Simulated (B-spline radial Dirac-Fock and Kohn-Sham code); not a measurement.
# Ionisation of each subshell: U⁸⁶⁺

System: uranium as U⁸⁶⁺ in the configuration 1s2 2s2 2p2; nuclear rms radius 5.8571 fm (A = 238).

Input file task.json (cfg lists n, l and occupation; rrms is the nuclear radius in fm):

```json
{"items": [{
  "Z": 92,
  "q": 86,
  "cfg": [[1, 0, 2], [2, 0, 2], [2, 1, 2]],
  "A": 238,
  "rrms": 5.8571,
  "do": ["binding"]
}]}
```

Launch: `python xray_run.py task.json out`

Level of theory: Dirac-Fock energy differences between relaxed states, corrected for Breit and QED terms; a radial B-spline solver. No correlation. Energies are counted from the vacuum level.

All terms are in eV, carry their sign (relaxation lowers the binding energy) and add up to the binding energy; ⟨r⟩ is the mean radius of the orbital in the initial state.

```csv
subshell,−ε (Koopmans),relaxation,Gaunt,retardation,QED,binding energy,⟨r⟩ (bohr)
1s,127592.1,-14.19,-412.95,17.57,-259.21,126923.3,0.014
2s,31616.3,-1.35,-51.06,4.00,-46.03,31521.9,0.055
2p,28487.5,-1.47,-59.39,13.83,-6.50,28434.0,0.054
```

For the deepest level, K (1s), the Breit terms make up -0.312 % of the binding energy, QED -0.204 % and orbital relaxation -0.011 %.

Going to the tabulated ground configuration of the next ion removes an electron from L2,3 (2p), computed at 28434.0 eV. NIST lists 31060 ± 240 eV as the ionisation energy of this species (theoretical), +2626.03 eV from the computed value. Where a p, d or f shell is open in either ion the computed value averages over both j values and all terms, while the table refers to the lowest levels; that difference holds spin-orbit splitting (largest in heavy or highly charged ions), term energies where several electrons share open shells, and correlation, and it can reach 10 % or more.
